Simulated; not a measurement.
`C#C[SiH](OC)OC` + `C=C[CH2][GeH2][F]` → `C=CC[SiH](OC)OC` + `C#[C][GeH2][F]`  (redistribution)

Program: an electronic-structure code. Geometries: PBE0-D4/def2-TZVP. ΔE: electronic, gas phase. CBS: MP2 limit from def2 TZ/QZ plus the TZ coupled-cluster correction, frozen cores. Functionals use def2-TZVPP. B3LYP here is the variant with VWN-RPA as its local correlation; programs differ in this. For Ge outer-core shells are correlated without core-valence functions, which leaves a few kJ/mol of doubt a bond. Scalar relativity is left out up to krypton. One conformer a species, not always the lowest.

```
             level  ΔE (kJ/mol)  difference from CCSD(T)/CBS
         r2SCAN-D4         18.0                         -1.5
           PBE0-D4         16.3                         -3.2
          B3LYP-D4         18.8                         -0.7
           ωB97X-V         15.2                         -4.3
           ωB97M-V         15.4                         -4.1
            B2PLYP         18.4                         -1.1
               PBE         18.4                         -1.1
            r2SCAN         18.7                         -0.8
              PBE0         17.2                         -2.3
             B3LYP         19.9                          0.4
    MP2/def2-TZVPP         16.4                         -3.1
   CCSD/def2-TZVPP         15.1                         -4.4
CCSD(T)/def2-TZVPP         14.9                         -4.6
    MP2/def2-QZVPP         19.1                         -0.4
SCS-MP2/def2-QZVPP         18.6                         -0.9
     MP2/CBS(def2)         21.1                          1.6
       CCSD(T)/CBS         19.5                            0
```

Largest T1 diagnostic among the species: 0.013.

CCSD(T)/CBS has its own doubt, a few kJ/mol and more with outer-core shells, so smaller differences from it don't rank the levels.

Wall times of runs on species here (7 to 20 atoms): PBE0-D4/def2-TZVPP single point (4 runs), 2.3 to 9.5 s each on 2 to 4 threads, plus one NVIDIA H100 GPU for 2 of the runs; PBE0-D4/def2-TZVP vibrational analysis (2 runs), 82 s to 3.7 min each on 2 to 4 threads. They ran on AMD EPYC 7R13 or Arm Neoverse V1 (where recorded). Some hosts and some GPUs were shared with other jobs. The program was a development build.
